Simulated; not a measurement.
C₅H₈CuP⁺, that is CuCp(PH3) with one electron fewer. Charge 1, multiplicity 2. Geometry r2SCAN-D4/def2-SVP, that of the neutral singlet; atoms count from 1.

```xyz
15

Cu   -0.367   -0.134   -0.336
C     1.537    0.908   -0.023
C     1.691   -0.465    0.342
C     0.795   -0.739    1.421
C     0.087    0.465    1.723
C     0.546    1.483    0.830
H     2.095    1.431   -0.800
H     2.388   -1.174   -0.108
H     0.688   -1.692    1.939
H    -0.654    0.592    2.513
H     0.215    2.522    0.819
P    -1.864   -0.662   -1.718
H    -3.037   -1.357   -1.301
H    -1.574   -1.514   -2.824
H    -2.546    0.335   -2.476
```

(1) Estimate the Mulliken populations from the PBE0/def2-TZVP orbitals of the program.

(2) Where does the spin sit?

(3) And the Mayer bond orders between heavy atoms (over 0.3)?

## Answers

(1) 
```csv
atom,charge (e),spin (α − β),d electrons
Cu1,0.09,0.20,9.66
C2,-0.10,0.23,–
C3,-0.08,0.30,–
C4,-0.17,-0.09,–
C5,-0.04,0.44,–
C6,-0.15,-0.04,–
H7,0.19,-0.01,–
H8,0.19,-0.01,–
H9,0.19,0.00,–
H10,0.20,-0.02,–
H11,0.19,0.00,–
P12,-0.02,-0.01,–
H13,0.17,0.01,–
H14,0.17,0.01,–
H15,0.17,0.00,–
```
Mulliken values depend strongly on the basis.

(2) Summed by element: Cu 0.20, C 0.84, H -0.03, P -0.01, of 1 unpaired in all. Largest on single atoms: C5 0.44, C3 0.30, C2 0.23.

(3) Cu1–C5 0.31 (2.19 Å); Cu1–P12 0.95 (2.11 Å); C2–C3 1.06 (1.43 Å); C2–C6 1.39 (1.43 Å); C3–C4 1.35 (1.43 Å); C4–C5 1.16 (1.43 Å); C5–C6 1.13 (1.43 Å).
